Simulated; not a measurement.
The numbers below are computed, except where a source is named.
All-electron atom: the mendelevium ion Md19+ in [Hg] 5f1 6p1 (not the ground configuration). Level of theory: Dirac Kohn-Sham, PBE, spin-unpolarised, spherical densities, finite nucleus; open shells fill j = l - 1/2 first; Fermi nuclear charge, rms radius 5.89 fm (estimated from 0.836 A^(1/3) + 0.57 fm) (a radial shooting solver on a logarithmic mesh with Libxc functionals).

Normalised radial functions P(r) = r R(r) (large component), r in bohr:

| r | 5d3/2 | 5d5/2 | 6p3/2 |
|---|---|---|---|
| 0.0007593 | 0.0001 | 0.0000 | 0.0017 |
| 0.001005 | 0.0001 | 0.0000 | 0.0028 |
| 0.001329 | 0.0003 | 0.0001 | 0.0046 |
| 0.001759 | 0.0005 | 0.0001 | 0.0075 |
| 0.002346 | 0.0009 | 0.0003 | 0.0124 |
| 0.003104 | 0.0017 | 0.0007 | 0.0201 |
| 0.004107 | 0.0031 | 0.0014 | 0.0321 |
| 0.005434 | 0.0059 | 0.0031 | 0.0503 |
| 0.00719 | 0.0113 | 0.0067 | 0.0770 |
| 0.009589 | 0.0218 | 0.0142 | 0.1154 |
| 0.01269 | 0.0409 | 0.0290 | 0.1634 |
| 0.01679 | 0.0754 | 0.0571 | 0.2171 |
| 0.02221 | 0.1343 | 0.1080 | 0.2625 |
| 0.02939 | 0.2276 | 0.1925 | 0.2732 |
| 0.0392 | 0.3625 | 0.3212 | 0.2098 |
| 0.05186 | 0.5107 | 0.4727 | 0.0497 |
| 0.06862 | 0.6092 | 0.5915 | -0.1800 |
| 0.0908 | 0.5430 | 0.5651 | -0.3584 |
| 0.1211 | 0.1921 | 0.2616 | -0.2977 |
| 0.1602 | -0.3704 | -0.2830 | 0.0645 |
| 0.212 | -0.8163 | -0.7721 | 0.4597 |
| 0.2805 | -0.6867 | -0.7359 | 0.4102 |
| 0.3712 | 0.1272 | 0.0056 | -0.1959 |
| 0.495 | 1.1120 | 1.0093 | -0.7202 |
| 0.655 | 1.4530 | 1.4383 | -0.3518 |
| 0.8667 | 1.0470 | 1.0965 | 0.6433 |
| 1.147 | 0.4410 | 0.4873 | 1.1743 |
| 1.517 | 0.1002 | 0.1174 | 0.8156 |
| 2.024 | 0.0097 | 0.0121 | 0.2499 |
| 2.677 | 0.0003 | 0.0005 | 0.0319 |
| 3.543 | 0.0000 | 0.0000 | 0.0013 |

5d3/2: eigenvalue -551.61 eV, 2 radial nodes at r = 0.134, 0.358 bohr, <r> = 0.670 bohr, 90 % of the charge inside 0.957 bohr. 5d5/2: eigenvalue -533.82 eV, 2 radial nodes at r = 0.140, 0.371 bohr, <r> = 0.690 bohr, 90 % of the charge inside 0.985 bohr. 6p3/2 (empty): eigenvalue -340.52 eV, 4 radial nodes at r = 0.0553, 0.154, 0.344, 0.727 bohr, <r> = 1.16 bohr, 90 % of the charge inside 1.61 bohr.

Run time: the calculation behind this took 0.25 s of wall time on one thread (processor not recorded).
